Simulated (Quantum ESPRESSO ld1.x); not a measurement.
Results of a calculation; reference values are marked as such.
Task: The mean radii <r> (bohr) of the occupied orbitals of an atom or ion are listed with their occupations. Code: ld1.x of Quantum ESPRESSO 7.5. Model: scalar-relativistic Kohn-Sham, LDA (Slater exchange, Perdew-Wang correlation), spin-polarised, spherical densities, point nucleus.

orbital  occ.      <r>
1s up       1  0.01321
1s down     1  0.01321
2s up       1  0.05538
2s down     1  0.05538
2p up       3  0.05192
2p down     3  0.05192
3s up       1   0.1412
3s down     1   0.1411
3p up       3   0.1451
3p down     3   0.1451
3d up       5   0.1314
3d down     5   0.1314
4s up       1   0.2808
4s down     1   0.2808
4p up       3   0.2942
4p down     2   0.2942

Name the element and its charge. Open shells, if any, are filled with parallel spins first.

Result: Z = 94, plutonium, charge +59: Pu59+ in [Ar] 3d10 4s2 4p5. The 1s radius gives Z: for a bare nucleus <r> = (2 gamma + 1)/(2Z) with gamma = sqrt(1 - (Z/c)^2), 0.01306 bohr for Z = 94, and screening makes it slightly larger (0.01321 here). The occupations add up to 35, and the charge is Z minus that.

The run behind this took 0.91 s (wall time) on one thread of Intel Xeon at 2.6 GHz. The host was shared with other jobs.
